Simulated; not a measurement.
Ligand-field states of cis-Ni(CN)2(CO)2 (NiC4N2O2) at its PBE0-D4/def2-SVP geometry (relaxed as a singlet).

Cartesian coordinates in Å:
```
Ni -0.0108 -0.0193 0.1151
C 0.3449 -1.0162 -1.3902
N 0.5753 -1.7202 -2.2862
C -0.1173 1.4210 -1.0254
N -0.2025 2.3834 -1.6719
C -0.3797 1.1749 1.4483
O -0.6095 1.9541 2.2279
C 0.1459 -1.5908 1.0343
O 0.2537 -2.5869 1.5482
```

CASSCF(8,5) on the Ni 3d shell in def2-SVP, averaged with equal weights over 10 triplets and 15 singlets, then SC-NEVPT2; no spin–orbit coupling. The space holds no ligand orbitals and no second d shell, so covalent complexes are described poorly. NEVPT2 shifts the excited states by 1.8 to 3.5 eV; shifts past about 1.5 eV mark a space that is too small, and such energies aren't to be trusted.

**Question.** Estimate the states' energies above the lowest.

**Answer.** 
| state | CASSCF (eV) | NEVPT2 (eV) |
| --- | --- | --- |
| triplet 1 | 0.60 | 2.62 |
| triplet 2 | 1.02 | 3.11 |
| triplet 3 | 1.09 | 3.16 |
| triplet 4 | 2.09 | 4.15 |
| triplet 5 | 4.11 | 7.56 |
| triplet 6 | 4.24 | 7.70 |
| triplet 7 | 4.27 | 7.70 |
| triplet 8 | 5.05 | 8.18 |
| triplet 9 | 6.10 | 9.16 |
| triplet 10 | 6.18 | 9.22 |
| singlet 1 | 0.00 | 0.00 |
| singlet 2 | 2.62 | 4.38 |
| singlet 3 | 2.85 | 4.68 |
| singlet 4 | 2.91 | 4.72 |
| singlet 5 | 3.28 | 5.12 |
| singlet 6 | 6.02 | 9.25 |
| singlet 7 | 6.38 | 9.58 |
| singlet 8 | 6.60 | 9.79 |
| singlet 9 | 6.63 | 9.79 |
| singlet 10 | 6.90 | 10.04 |
| singlet 11 | 7.07 | 10.25 |
| singlet 12 | 7.08 | 10.26 |
| singlet 13 | 7.15 | 10.30 |
| singlet 14 | 7.19 | 10.35 |
| singlet 15 | 10.73 | 13.13 |
The lowest NEVPT2 state is a singlet. It took 46 s on 4 threads of Arm Neoverse N1 on a shared host, peak host memory 0.86 GiB.
